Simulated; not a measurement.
Reactions of `[NH2][Al]([NH2])[Cl]`.

Gas-phase electronic energies from the program, PBE0-D4/def2-TZVP geometries. CBS: MP2 limit from def2 TZ/QZ plus the TZ coupled-cluster correction, frozen cores. This one scheme is used for every species. DFT in def2-TZVPP. For Br, Ga outer-core shells are correlated without core-valence functions, which leaves a few kJ/mol of doubt a bond. Scalar relativity is left out up to krypton. Each species was taken in one conformer, which may not be the lowest. Close contacts that the SMILES don't draw, and that count in the energies: Cl···B 2.25 Å in `B[SiH2][SiH](C)Cl`.

```tsv
reaction	CCSD(T)/CBS(def2) (kJ/mol)
`[NH2][Al]([NH2])[Cl]` + `C#C[SiH](F)F` → `C#[C][Al]([NH2])[NH2]` + `F[SiH](F)Cl`	?
`[NH2][Al]([NH2])[Cl]` + `FC[SiH2][SiH3]` → `[NH2][Al]([NH2])[SiH2][SiH3]` + `FCCl`	183
`[NH2][Al]([NH2])[Cl]` + `CO[SiH2][SiH2]N` → `C[O][Al]([NH2])[NH2]` + `N[SiH2][SiH2]Cl`	28
`[NH2][Al]([NH2])[Cl]` + acetylene → `C#[C][Al]([NH2])[NH2]` + HCl	101
`[NH2][Al]([NH2])[Cl]` + `B[SiH2][SiH](C)Cl` → `[NH2][Al]([Cl])[Cl]` + `B[SiH2][SiH](C)N`	-23
`[NH2][Al]([NH2])[Cl]` + `[NH2][Ga]([Cl])[Br]` → `[NH2][Al]([Cl])[Cl]` + `[NH2][Ga]([NH2])[Br]`	3
`[NH2][Al]([NH2])[Cl]` + `O=CC[SiH3]` → `[NH2][Al]([Cl])[CH2][SiH3]` + `NC=O`	?
`[NH2][Al]([NH2])[Cl]` + `C[O][Zn][CH3]` → `[CH3][Al]([NH2])[NH2]` + `C[O][Zn][Cl]`	29
`[NH2][Al]([NH2])[Cl]` + `C[SiH](F)[SiH2]S` → `[NH2][Al]([SH])[Cl]` + `C[SiH](F)[SiH2]N`	?
```

(1) Fill in the missing values. (An estimate is asked.)

Largest T1 diagnostic: 0.016, for `NC=O`.

Answers

(1) The calculation gave: `[NH2][Al]([NH2])[Cl]` + `C#C[SiH](F)F` → `C#[C][Al]([NH2])[NH2]` + `F[SiH](F)Cl`: +38.2 kJ/mol; `[NH2][Al]([NH2])[Cl]` + `O=CC[SiH3]` → `[NH2][Al]([Cl])[CH2][SiH3]` + `NC=O`: +20.5 kJ/mol; `[NH2][Al]([NH2])[Cl]` + `C[SiH](F)[SiH2]S` → `[NH2][Al]([SH])[Cl]` + `C[SiH](F)[SiH2]N`: -3.7 kJ/mol.

Wall times of runs on species here (2 to 15 atoms): PBE0-D4/def2-TZVPP single point (26 runs), 0.2 to 9 s each; CCSD(T)/def2-TZVPP single point (24 runs), 0.25 s to 9.6 min each. They ran on 2 to 4 threads of various AMD EPYC, Arm Neoverse and Intel Xeon processors (where recorded). Some hosts were shared, and the program was a development build.
